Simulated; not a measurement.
The numbers below are computed, except where a source is named.
Species: the actinium ion Ac5+. Configuration: [Hg] 6p4. Code: a radial shooting solver on a logarithmic mesh with Libxc functionals. Model: scalar-relativistic Kohn-Sham, LDA (Slater exchange, Perdew-Wang correlation), spin-unpolarised, spherical densities, point nucleus.

Normalised radial functions P(r) = r R(r), r in bohr:

r	5s	6s
0.00101	0.1326	0.0608
0.001359	0.1597	0.0732
0.001812	0.1887	0.0865
0.002436	0.2196	0.1007
0.003249	0.2478	0.1136
0.004368	0.2692	0.1234
0.005873	0.2744	0.1258
0.007834	0.2527	0.1158
0.01053	0.1895	0.0868
0.01405	0.0780	0.0356
0.01889	-0.0863	-0.0398
0.02519	-0.2660	-0.1221
0.03387	-0.4004	-0.1835
0.04553	-0.3777	-0.1724
0.06073	-0.1280	-0.0569
0.08165	0.2957	0.1375
0.1089	0.5823	0.2661
0.1464	0.3708	0.1616
0.1953	-0.3192	-0.1588
0.2625	-0.8369	-0.3756
0.353	-0.3986	-0.1229
0.4708	0.7023	0.3865
0.633	1.4232	0.5136
0.8442	1.1920	-0.0363
1.135	0.5441	-0.7640
1.514	0.1409	-0.9744
2.035	0.0174	-0.6467
2.736	0.0009	-0.2367
3.65	0.0000	-0.0459
4.907	0.0000	-0.0036

5s: eigenvalue -312.12 eV, 4 radial nodes at r = 0.0163, 0.0668, 0.173, 0.394 bohr, <r> = 0.713 bohr, 90 % of the charge inside 1.01 bohr. 6s: eigenvalue -87.146 eV, 5 radial nodes at r = 0.0163, 0.0666, 0.171, 0.379, 0.833 bohr, <r> = 1.54 bohr, 90 % of the charge inside 2.17 bohr.

The calculation behind this needed 0.16 s (wall time) on one thread (processor not recorded).
